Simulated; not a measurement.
Results of a calculation; reference values are marked as such.
Isoelectronic series with 16 electrons, all held in the configuration [Ne] 3s2 3p4, which need not be the ground one along the series. Code: a radial shooting solver on a logarithmic mesh with Libxc functionals. Model: scalar-relativistic Kohn-Sham, SCAN, spin-unpolarised, spherical densities, finite nucleus; meta-GGA in the generalised Kohn-Sham scheme; Fermi nuclear charge, rms radius of each element as measured or else 0.836 A^(1/3) + 0.57 fm. Total energies (hartree) and orbital eigenvalues (hartree):

ion    E (hartree)         3p         3s         2p         2s
S       -399.23744   -0.26556   -0.66195   -5.85832   -7.96335
Cr8+   -1028.48211   -7.35900   -8.53474  -27.51086  -31.50277
Ge16+  -1967.44041  -21.83691  -23.90596  -65.64359  -72.02440
Zr24+  -3224.81887  -43.63663  -46.83162  -120.2897  -129.9727
Cd32+  -4813.18944  -72.87163  -77.60070  -191.7565  -206.2820
Ba40+   -6749.3692  -109.7163  -116.6380  -280.4741  -302.2789
Gd48+   -9055.3083  -154.3956  -164.5217  -386.9819  -419.7645
Hf56+  -11759.6562  -207.1856  -222.0277  -511.9301  -561.1737
Hg64+  -14899.9414  -268.4168  -290.1988  -656.0845  -729.8181
Ra72+  -18525.5920  -338.4797  -370.4467  -820.3399  -930.2455
Cm80+  -22704.8436  -417.8307  -464.7525  -1005.723  -1168.969
Rf88+  -27531.4362  -507.0013  -575.9151  -1213.412  -1455.381
Cn96+  -33141.6963  -606.6071  -708.0653  -1444.745  -1803.714

Timing: 13 timed runs behind this needed 0.05 to 0.06 s of wall time each (median 0.05 s), on one thread (processor not recorded).
